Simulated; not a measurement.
`C=C[CH2][GaH][Cl]` + H₂ → `C=CC` + `[Cl][GaH2]` at 600 K and 1 bar (hydrogenolysis of a C–Ga bond).

Program: an electronic-structure code. Geometries: PBE0-D4/def2-TZVP. ΔE: electronic, gas phase. CCSD(T)/CBS adds triple-zeta CCSD(T) − MP2 to the extrapolated MP2 energy (def2 sets, frozen cores). This one scheme is used for every species. For Ga outer-core shells are correlated without core-valence functions, which leaves a few kJ/mol of doubt a bond. Scalar relativity is left out up to krypton. Each species was taken in one conformer, which may not be the lowest.

| species | CCSD(T)/CBS energy (Eh) | H − E (kJ/mol) | S (J/(mol·K)) |
| --- | --- | --- | --- |
| `C=C[CH2][GaH][Cl]` | -2501.51881 | 268.5 | 468.2 |
| H₂ | -1.17544 | 43.9 | 150.8 |
| `C=CC` | -117.74610 | 248.6 | 323.1 |
| `[Cl][GaH2]` | -2384.95520 | 67.6 | 305.5 |

H − E and S are ideal-gas, rigid-rotor, harmonic terms from PBE0-D4/def2-TZVP, for one conformer and one mirror image of each species. For small species the MP2-based limit differs from directly extrapolated CCSD(T) by up to some mEh (0.8 for H₂); such offsets cancel only in part. 1 Eh = 2625.50 kJ/mol, R = 8.31446 J/(mol·K).

Question: By hand: ΔE, ΔH, ΔS and ΔG.

Answer: ΔE = (-117.74610) + (-2384.95520) − (-2501.51881) − (-1.17544) = -0.00705 Eh = -18.5 kJ/mol. Δ(H − E) = 248.6 + 67.6 − 268.5 − 43.9 = 3.8, so ΔH = -14.7 kJ/mol. ΔS = 323.1 + 305.5 − 468.2 − 150.8 = 9.6 J/(mol·K). ΔG = -14.7 − 600 × (9.6)/1000 = -20.5 kJ/mol.

Question: By hand: the equilibrium constant, and the temperature at which ΔG would vanish if ΔH and ΔS stayed fixed.

Answer: log₁₀ K = −ΔG/(RT ln 10) = 1.8. ΔH and −TΔS have one sign here, so there is no such temperature.

TΔS isn't small against ΔH here. A doubt of 5 kJ/mol in ΔE shifts log₁₀ K by 0.4 here. Other conformers and mirror images would add mixing entropy, several J/(mol·K) or more a flexible species. Modes under 60 cm⁻¹, often nearly free rotors, make the harmonic entropy too high. These are equilibria of isolated gas molecules and say nothing of rates. Largest T1 diagnostic: 0.012 (customary marks: 0.02 for closed shells, 0.045 for open ones).

ΔS is within the doubt of such terms, so its sign, and with it that verdict, could turn.

Wall-clock times of runs on species here (2 to 11 atoms): PBE0-D4/def2-TZVP relaxation (4 runs), 0.15 to 67 s each; PBE0-D4/def2-TZVP vibrational analysis (4 runs), 0.15 s to 3.9 min each. They ran on 2 to 4 threads of Arm Neoverse V1 or Arm Neoverse V2 (where recorded). Some hosts were shared, so the times are rough. The program was a development build.
